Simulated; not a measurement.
Reaction (substitution at a C–C bond): `BNC(C)C` + H–F → `BNC(C)F` + CH₄

Program: an electronic-structure code. Geometries: PBE0-D4/def2-TZVP. ΔE: electronic, gas phase. CCSD(T)/CBS is the MP2 limit (def2-TZVPP, def2-QZVPP) plus CCSD(T) − MP2 in def2-TZVPP, frozen cores. This one scheme is used for every species. Functionals use def2-TZVPP. One conformer a species, not always the lowest.

(1) Is it downhill or uphill in electronic energy at CCSD(T)/CBS, and by how much? (An estimate is asked.)

(2) What do these levels give: PBE-D4, r2SCAN0-D4, ωB97X-V, PBE-QIDH, revPBE, MP2/def2-QZVPP? (Estimate.)

Largest T1 diagnostic among the species: 0.012.

## Answers

(1) The program gave: Uphill: ΔE = +3.3 kcal/mol.

(2) The program gave: PBE-D4 0.1, r2SCAN0-D4 -0.1, ωB97X-V -0.9, PBE-QIDH 2.0, revPBE -1.9, MP2/def2-QZVPP 5.1 kcal/mol.

Leaving LDA and LC-ωPBE aside and taking each functional with its dispersion term where it has one, the values, not all of them listed here, spread over 4.0 kcal/mol, from B97M-V to PBE-QIDH. LDA lies +1.8 kcal/mol from PBE without D4. In def2-TZVPP, CCSD(T) changes the Hartree–Fock value by +6.3 kcal/mol (the triples alone add +0.5 kcal/mol) and MP2 changes it by +8.5 kcal/mol. The D4 term adds +2.0 kcal/mol with B3LYP and +1.1 kcal/mol with PBE0; it sums over pairs of atoms, weighted by their polarisabilities, and B3LYP, whose exchange is more repulsive, gets the larger term.

B3LYP here is the variant with VWN-RPA as its local correlation; programs differ in this.

Wall times of runs on species here (2 to 15 atoms): PBE-D4/def2-TZVPP single point (4 runs), 0.2 to 3.1 s each; CCSD(T)/def2-TZVPP single point (4 runs), 0.25 s to 11 min each. They ran on 2 to 4 threads of Arm Neoverse V1 or Arm Neoverse V2 (where recorded). Some hosts were shared, so the times are rough. The program was a development build.
